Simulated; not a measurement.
```yaml
crystal:
  periodic: [false, false, false]
  atoms:
    - {symbol: Ru, position_ang: [0.438956, 0.259428, -0.184334]}
    - {symbol: C, position_ang: [-0.266012, -0.719548, 1.674250]}
    - {symbol: C, position_ang: [-0.807497, 0.626799, 1.901111]}
    - {symbol: C, position_ang: [0.358270, 1.514486, 1.885104]}
    - {symbol: C, position_ang: [1.627389, 0.529642, 1.776696]}
    - {symbol: C, position_ang: [1.254229, -0.530963, 1.542778]}
    - {symbol: H, position_ang: [-1.001601, -1.374565, 1.701849]}
    - {symbol: H, position_ang: [-1.733396, 0.955300, 1.525088]}
    - {symbol: H, position_ang: [0.539386, 2.499530, 1.771949]}
    - {symbol: H, position_ang: [2.553608, 0.996606, 1.795176]}
    - {symbol: H, position_ang: [1.659714, -1.554799, 1.748336]}
    - {symbol: C, position_ang: [2.213334, 0.111892, -1.398767]}
    - {symbol: O, position_ang: [3.097099, 0.054952, -2.009506]}
    - {symbol: C, position_ang: [-0.027213, 1.745656, -1.619069]}
    - {symbol: O, position_ang: [-0.512319, 2.610701, -2.022023]}
    - {symbol: C, position_ang: [-0.361120, -1.298859, -1.314493]}
    - {symbol: C, position_ang: [-2.023710, -0.793885, -1.390947]}
    - {symbol: H, position_ang: [-0.075721, -1.953273, -0.834629]}
    - {symbol: H, position_ang: [-0.171150, -0.967310, -2.419949]}
    - {symbol: H, position_ang: [-2.448772, -1.729047, -1.967165]}
    - {symbol: H, position_ang: [-2.471429, -1.054050, -0.501674]}
    - {symbol: H, position_ang: [-2.442346, -0.204670, -1.700981]}
basis:
  gaussian: {orbitals: def2-SVPD}
hamiltonian: {xc: {name: BHLYP}, dispersion: d3bjatm}
scf: {omitted_lower_state_checks: [starts]}
relax: {f_tol: 0.001, max_steps: 3}
```

```sh
$ dft run in.yaml --threads 2 --pin off --events-out ev --progress --plain --max-ram 32768MiB --backend cuda --devices 0, --max-vram 18GiB
```

Shortened log:

```
Functional definition: BHLYP
  name "BHLYP"
  cite "Becke, J. Chem. Phys. 98, 1372 (1993) doi:10.1063/1.464304"
  cite "Becke, Phys. Rev. A 38, 3098 (1988) doi:10.1103/PhysRevA.38.3098"
  cite "Lee, Yang & Parr, Phys. Rev. B 37, 785 (1988) doi:10.1103/PhysRevB.37.785"
  parameter a = 0.5
  exchange = (1 - a)*b88_x + a*exact_x
  correlation = lyp_c
these checks for a lower state are left out or cut short: starts
3710 factors; integrals over basis functions are off by at most 3.5e-4 eV
mean field evaluation 1: about -16124.5894 eV, gradient 7.8e1 eV
mean field evaluation 2: about -16099.0670 eV, gradient 1.4e2 eV
mean field evaluation 4: about -16138.0509 eV, gradient 1.3e1 eV
mean field evaluation 8: about -16138.6774 eV, gradient 8.9e-1 eV
mean field evaluation 16: about -16138.6805 eV, gradient 5.0e-3 eV
mean field -16138.68052996 eV, -593.0855702853 hartree, gradient 3.1e-5 eV, S^2 0.000000; 0 other end points of the search recorded, 0 dependent functions left out
the calculation of the forces begins
reference -16138.68081350 eV, -593.0855807054 hartree; 48, 48 occupied and 292, 292 virtual orbitals, 3710 factors
relax step   1: F+E_penalty+E_count = -16139.73776430 eV  Δ(F+E_penalty+E_count) = +0.000e0 eV  max|allowed force component| = 2.695e1 eV/Å  Δτ_max = 0.0000 Å  (44 SCF iters, accepted)
these checks for a lower state are left out or cut short: starts, cluster_reference, orbital_swaps, neighbouring_geometries, increment
3710 factors; integrals over basis functions are off by at most 6.6e-4 eV
mean field evaluation 32: about -16150.6718 eV, gradient 6.0e-3 eV
mean field -16150.67180291 eV, -593.5262414385 hartree, gradient 2.8e-5 eV, S^2 0.000000; 0 other end points of the search recorded, 0 dependent functions left out
the calculation of the forces begins
reference -16150.67208130 eV, -593.5262516689 hartree; 48, 48 occupied and 292, 292 virtual orbitals, 3710 factors
relax step   2: F+E_penalty+E_count = -16151.71829916 eV  Δ(F+E_penalty+E_count) = -1.198e1 eV  max|allowed force component| = 6.083e0 eV/Å  Δτ_max = 0.1938 Å  (48 SCF iters, accepted)
these checks for a lower state are left out or cut short: starts, cluster_reference, orbital_swaps, neighbouring_geometries, increment
3710 factors; integrals over basis functions are off by at most 6.8e-4 eV
mean field -16151.99824843 eV, -593.5749874121 hartree, gradient 3.2e-5 eV, S^2 0.000000; 0 other end points of the search recorded, 0 dependent functions left out
the calculation of the forces begins
reference -16151.99852217 eV, -593.5749974718 hartree; 48, 48 occupied and 292, 292 virtual orbitals, 3710 factors
relax step   3: F+E_penalty+E_count = -16153.07205263 eV  Δ(F+E_penalty+E_count) = -1.354e0 eV  max|allowed force component| = 1.668e0 eV/Å  Δτ_max = 0.1922 Å  (46 SCF iters, accepted)
Error: geometry relaxation did not converge after 3 steps: max|allowed force component| = 1.67e0 eV/Å (threshold 1.0e-3). Raise `relax.max_steps` over both its present limit and 3, loosen `relax.f_tol`, or start from a geometry closer to equilibrium. Where this run's directory can be resumed (`checkpoint.write`), a resume goes on for up to `relax.max_steps` more
```

(1) Something in this input is off. What?

Answers

(1) The relaxation is allowed too few steps for its threshold. The SCF steps converged, but the relaxation ran out of steps.

Run time: the calculation behind this (22 atoms in its input) lasted 32 s of wall time on one NVIDIA H100 GPU, with 2 threads of AMD EPYC 7R13. The host and GPU were shared, and the program was a development build.
